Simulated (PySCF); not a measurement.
Order these species by their calculated properties.

All species are isolated and taken at one optimised geometry, non-relativistic unless stated; the electronic structure was computed with PySCF and density fitting.

Dipoles, sizes and rotational constants follow the conformer. The torsions of the flexible species, by atom-mapped SMILES:
- `[SiH3:1][N:2]([SiH3:3])[C:4]([SiH3:5])([SiH3:6])[SiH3:7]`: Si1–N2–C4–Si5 33°
- `[O:1]=[P:2]([OH:3])([OH:4])[c:5]1[cH:6][cH:7][n:8][cH:9][cH:10]1`: O1–P2–C5–C6 139°, H–O3–P2–O1 -166°, H–O4–P2–O1 -13°
- `[N:1]#[C:2][CH2:3][CH2:4][O:5][Si@H:6]([SiH3:7])[C:8]#[N:9]`: C2–C3–C4–O5 -67°, C3–C4–O5–Si6 172°, C4–O5–Si6–Si7 177°
- `[Cl:1][c:2]1[cH:3][n:4][n:5][cH:6][c:7]1[CH:8]1[CH2:9][CH2:10]1`: C6–C7–C8–C9 -35°
- `[F:1][C:2]([F:3])([F:4])[C:5]([F:6])([F:7])[Cl:8]`: F1–C2–C5–F6 59°
- `[CH2:1]=[CH:2][c:3]1[cH:4][cH:5][p:6][c:7]([CH:8]=[CH2:9])[c:10]1[CH3:11]`: C1–C2–C3–C4 -41°, P6–C7–C8–C9 34°
- `[O:1]=[P:2]([OH:3])([OH:4])[c:5]1[cH:6][cH:7][cH:8][n:9][cH:10]1`: O1–P2–C5–C6 180°, H–O3–P2–O1 0°, H–O4–P2–O1 0°
- `[CH2:1]=[CH:2]/[P:3]=[C:4](/[CH3:5])[c:6]1[cH:7][cH:8][cH:9][cH:10][cH:11]1`: C1–C2–P3–C4 -162°, P3–C4–C6–C7 -136°
- `[CH3:1][CH2:2][c:3]1[p-:4][cH:5][c:6]([SiH3:7])[c:8]1[CH3:9]`: C1–C2–C3–P4 -101°
- `[CH:1]#[C:2][C:3]#[C:4][Si:5]([NH2:6])([NH2:7])[O:8][SiH3:9]`: C4–Si5–O8–Si9 33°, H–N6–Si5–C4 -74°, H–N6–Si5–C4 62°, H–N7–Si5–C4 55°, H–N7–Si5–C4 -169°

Question: Rank by dipole moment, highest first (PBE0/pcSseg-1 at GFN2-xTB geometries).
A. `N#CCCO[Si@H]([SiH3])C#N`
B. `O=P(O)(O)c1cccnc1`
C. `C=C/P=C(/C)C1=CC=CC=C1`
D. `O=P(O)(O)c1ccncc1`
E. `[SiH3]C([SiH3])(N([SiH3])[SiH3])[SiH3]`
F. `FC(F)(F)C(F)(F)Cl`
G. `c1(C)c(C=C)pccc1C=C`
H. `Clc1cnncc1C1CC1`

Answer: H (4.23 D), D (3.14 D), B (2.73 D), G (1.98 D), C (1.67 D), A (1.02 D), F (0.32 D), E (0.16 D).

Q: By how much do the two ends of that ranking differ?

A: By 4.07 D, between `Clc1cnncc1C1CC1` and `[SiH3]N([SiH3])C([SiH3])([SiH3])[SiH3]`.

Question: Rank by smallest rotational constant, highest first (GFN2-xTB).
A. `c1c(c(c(pc1)C=C)C)C=C`
B. `O=S(=O)(F)Cl`
C. `O=P(O)(O)c1cccnc1`
D. `CCC1=C(C)C([SiH3])=C[P-]1`
E. `FC(F)(F)C(F)(F)Cl`

Answer: B (2.766 GHz), E (1.352 GHz), C (0.707 GHz), D (0.612 GHz), A (0.528 GHz).

Question: Rank by HOMO–LUMO gap, highest first (PBE0/pcSseg-1 at GFN2-xTB geometries).
A. `c1(C=C)pccc(C=C)c1C`
B. `C=C/P=C(/C)C1=CC=CC=C1`
C. `N#CCCO[Si@H]([SiH3])C#N`
D. `[SiH3]N([SiH3])C([SiH3])([SiH3])[SiH3]`
E. `Cc1[pH]c2ccccc2c1C`
F. `O=P(O)(O)C1=CC=CN=C1`

Answer: C (7.66 eV), F (6.31 eV), D (6.15 eV), E (5.32 eV), A (4.75 eV), B (4.42 eV).

Question: Rank by HOMO energy, highest first (PBE0/pcSseg-1 at GFN2-xTB geometries).
A. `[SiH3]N([SiH3])C([SiH3])([SiH3])[SiH3]`
B. `FC(F)(F)C(F)(F)Cl`
C. `C=Cc1ccpc(C=C)c1C`
D. `C#CC#C[Si](N)(N)O[SiH3]`
E. `Cc1[pH]c2ccccc2c1C`
F. `C[SiH](C)C`
G. `N#CCCO[Si@@H](C#N)[SiH3]`
H. `O=P(O)(O)c1cccnc1`

Answer: E (-6.23 eV), C (-6.49 eV), A (-6.76 eV), D (-7.32 eV), H (-7.69 eV), F (-8.55 eV), G (-9.05 eV), B (-10.22 eV).

Q: Give the two extremes of that set in hartree.

A: `FC(F)(F)C(F)(F)Cl`: -0.375 Eh; `Cc1[pH]c2ccccc2c1C`: -0.229 Eh.

Cost: 13 timed runs behind this (PBE0/pcSseg-1 NMR shielding; inputs of 5 to 22 atoms) took 6.1 s to 2.3 min of wall time each (median 63 s), on one thread of various Arm Neoverse and Intel Xeon processors (where recorded). Some hosts were shared with other jobs.
